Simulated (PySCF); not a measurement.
A series of related molecules.

All values: CAM-B3LYP/def2-SVPD (PySCF) at GFN2-xTB geometries, gas phase, one conformer each. Core orbitals are frozen in the response; Δα² is half the sum of the squared differences of the principal polarisabilities.

(1) Rank by dipole moment, highest first.
A. `[N:1]#[C:2][C@@H:3]1[CH:4]=[CH:5][C@H:6]1[NH:7][CH:8]=[O:9]` with C5–C6–N7–C8 -136°, C6–N7–C8–O9 0°
B. `[CH2:1]=[N:2][C@@H:3]1[CH:4]=[CH:5][C@H:6]1[NH:7][CH:8]=[O:9]` with C1–N2–C3–C4 134°, C5–C6–N7–C8 -158°, C6–N7–C8–O9 3°
C. `[O:1]=[CH:2][NH:3][C@@H:4]1[CH:5]=[CH:6][C@H:7]1[F:8]` with O1–C2–N3–C4 1°, C2–N3–C4–C5 -132°
D. `[O:1]=[CH:2][NH:3][C@H:4]1[CH:5]=[CH:6][CH2:7]1` with O1–C2–N3–C4 1°, C2–N3–C4–C5 135°
E. `[O:1]=[CH:2][NH:3][C@@H:4]1[CH:5]=[CH:6][C@@H:7]1[CH:8]=[O:9]` with O1–C2–N3–C4 5°, C2–N3–C4–C5 -135°, C6–C7–C8–O9 -76°

(2) Rank by mean static polarisability, lowest first.
A. `O=CN[C@H]1C=CC1`
B. `O=CN[C@H]1[C@H](C=C1)C=O`
C. `C=N[C@@H]1C=C[C@H]1NC=O`
D. `C#C[C@@H]1C=C[C@@H]1NC=O`

## Answers

(1) A (6.78 D), C (5.01 D), D (4.05 D), E (3.83 D), B (3.37 D).

(2) A (10.08 Å³), B (11.93 Å³), C (12.62 Å³), D (12.96 Å³).

All values together:

```json
{"SMILES": "O=CN[C@H]1C=CC1", "change": "parent", "formula": "C5H7NO", "μ (D)": "4.05", "HOMO (eV)": "-8.68", "LUMO (eV)": "0.94", "α (Å³)": "10.08", "Δα (Å³)": "3.91", "electrons": "52", "α per electron (Å³)": "0.194"}
{"SMILES": "C=N[C@@H]1C=C[C@H]1NC=O", "change": "H on C replaced by N=CH2", "formula": "C6H8N2O", "μ (D)": "3.37", "HOMO (eV)": "-8.26", "LUMO (eV)": "0.54", "α (Å³)": "12.62", "Δα (Å³)": "4.58", "electrons": "66", "α per electron (Å³)": "0.191"}
{"SMILES": "N#C[C@@H]1C=C[C@H]1NC=O", "change": "H on C replaced by CN", "formula": "C6H6N2O", "μ (D)": "6.78", "HOMO (eV)": "-9.32", "LUMO (eV)": "0.23", "α (Å³)": "12.00", "Δα (Å³)": "4.05", "electrons": "64", "α per electron (Å³)": "0.187"}
{"SMILES": "O=CN[C@@H]1C=C[C@@H]1C=O", "change": "H on C replaced by CHO", "formula": "C6H7NO2", "μ (D)": "3.83", "HOMO (eV)": "-8.80", "LUMO (eV)": "-0.31", "α (Å³)": "11.93", "Δα (Å³)": "3.61", "electrons": "66", "α per electron (Å³)": "0.181"}
{"SMILES": "C#C[C@@H]1C=C[C@@H]1NC=O", "change": "H on C replaced by ethynyl", "formula": "C7H7NO", "μ (D)": "3.74", "HOMO (eV)": "-8.80", "LUMO (eV)": "0.78", "α (Å³)": "12.96", "Δα (Å³)": "4.25", "electrons": "64", "α per electron (Å³)": "0.202"}
{"SMILES": "O=CN[C@@H]1C=C[C@H]1F", "change": "H on C replaced by F", "formula": "C5H6FNO", "μ (D)": "5.01", "HOMO (eV)": "-9.11", "LUMO (eV)": "0.40", "α (Å³)": "10.12", "Δα (Å³)": "3.76", "electrons": "60", "α per electron (Å³)": "0.169"}
```

Conformers: `[O:1]=[CH:2][NH:3][C@H:4]1[CH:5]=[CH:6][CH2:7]1` with O1–C2–N3–C4 1°, C2–N3–C4–C5 135°; `[CH2:1]=[N:2][C@@H:3]1[CH:4]=[CH:5][C@H:6]1[NH:7][CH:8]=[O:9]` with C1–N2–C3–C4 134°, C5–C6–N7–C8 -158°, C6–N7–C8–O9 3°; `[N:1]#[C:2][C@@H:3]1[CH:4]=[CH:5][C@H:6]1[NH:7][CH:8]=[O:9]` with C5–C6–N7–C8 -136°, C6–N7–C8–O9 0°; `[O:1]=[CH:2][NH:3][C@@H:4]1[CH:5]=[CH:6][C@@H:7]1[CH:8]=[O:9]` with O1–C2–N3–C4 5°, C2–N3–C4–C5 -135°, C6–C7–C8–O9 -76°; `[CH:1]#[C:2][C@@H:3]1[CH:4]=[CH:5][C@@H:6]1[NH:7][CH:8]=[O:9]` with C5–C6–N7–C8 135°, C6–N7–C8–O9 -4°; `[O:1]=[CH:2][NH:3][C@@H:4]1[CH:5]=[CH:6][C@H:7]1[F:8]` with O1–C2–N3–C4 1°, C2–N3–C4–C5 -132°.

Task: Give the shifts from the parent, `O=CN[C@H]1C=CC1`.

Result: 
```tsv
SMILES	change in μ (D)	change in HOMO (eV)	change in LUMO (eV)	change in mean α (Å³)
C=N[C@@H]1C=C[C@H]1NC=O	-0.68	+0.42	-0.40	+2.54
N#C[C@@H]1C=C[C@H]1NC=O	+2.73	-0.64	-0.71	+1.92
O=CN[C@@H]1C=C[C@@H]1C=O	-0.22	-0.12	-1.25	+1.85
C#C[C@@H]1C=C[C@@H]1NC=O	-0.31	-0.12	-0.16	+2.88
O=CN[C@@H]1C=C[C@H]1F	+0.96	-0.43	-0.54	+0.04
```

Task: How closely does the mean polarisability follow the number of electrons in this set?

Result: The correlation coefficient is 0.82; α per electron runs from 0.169 to 0.202 Å³.

Time and hardware: 6 timed runs behind this (TDDFT CAM-B3LYP/def2-SVPD; inputs of 14 to 17 atoms) took 61 s to 1.7 min of wall time each (median 76 s), on one thread of various Arm Neoverse and Intel Xeon processors. The hosts were shared with other jobs, which can slow a run.
